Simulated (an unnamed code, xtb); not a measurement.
One start relaxed at several levels (xtb for GFN2-xTB, else the unnamed code in def2-TZVP; correlated levels with the program's default frozen cores; the unnamed code runs restricted): GaCl(OH)2, start shape: T-shaped, trans Cl/O.

```xyz
6

Ga     0.1021    -0.5138     0.7081
Cl     0.8163     1.0002     2.3017
O     -0.4974    -1.7845    -0.6294
H     -0.6705    -1.4062    -1.5058
O     -0.0003     0.9134    -0.6019
H      0.2497     1.7908    -0.2726
```
Charge 0, spin multiplicity 1.

MP2 started from a stationary point reached with PBE0/def2-TZVP. Bonds are judged by distance (1.2 times the sum of covalent radii, 1.32 for bridging hydrogen, 1.5 where pieces are held stiffly; atoms across a flat four-ring of two O, N, S or halogen bridges, and doubly bridged s-block atoms, are not joined).

```json
[
 {"level": "GFN2-xTB", "first stationary point": "minimum", "lowering from it (kcal/mol)": "0.0", "final structure": "same bonds, trigonal planar", "point group": "Cs", "Cl–Ga bonds (Å)": "2.074", "Ga–O bonds (Å)": "1.739 to 1.752", "O–H bonds (Å)": "0.956 to 0.960", "lowest mode (cm⁻¹)": "113", "rough cost (core-s, shared machine)": "-"},
 {"level": "PBE", "first stationary point": "minimum", "lowering from it (kcal/mol)": "0.0", "final structure": "same bonds, trigonal planar", "point group": "Cs", "Cl–Ga bonds (Å)": "2.141", "Ga–O bonds (Å)": "1.789 to 1.796", "O–H bonds (Å)": "0.973", "lowest mode (cm⁻¹)": "137", "rough cost (core-s, shared machine)": "100"},
 {"level": "PBE0", "first stationary point": "minimum", "lowering from it (kcal/mol)": "0.0", "final structure": "same bonds, trigonal planar", "point group": "Cs", "Cl–Ga bonds (Å)": "2.122", "Ga–O bonds (Å)": "1.766 to 1.773", "O–H bonds (Å)": "0.960 to 0.961", "lowest mode (cm⁻¹)": "145", "rough cost (core-s, shared machine)": "100"},
 {"level": "MP2", "first stationary point": "minimum", "lowering from it (kcal/mol)": "0.0", "final structure": "same bonds, trigonal planar", "point group": "Cs", "Cl–Ga bonds (Å)": "2.122", "Ga–O bonds (Å)": "1.768 to 1.774", "O–H bonds (Å)": "0.965 to 0.966", "lowest mode (cm⁻¹)": "148", "rough cost (core-s, shared machine)": "400 (from a pre-relaxed start)"}
]
```

PBE: Another start of this set ends 0.24 kcal/mol lower at this level (trigonal planar; that end against this one: another conformation, Cl–Ga–O–H torsions 0° against 0/180°; C2v).
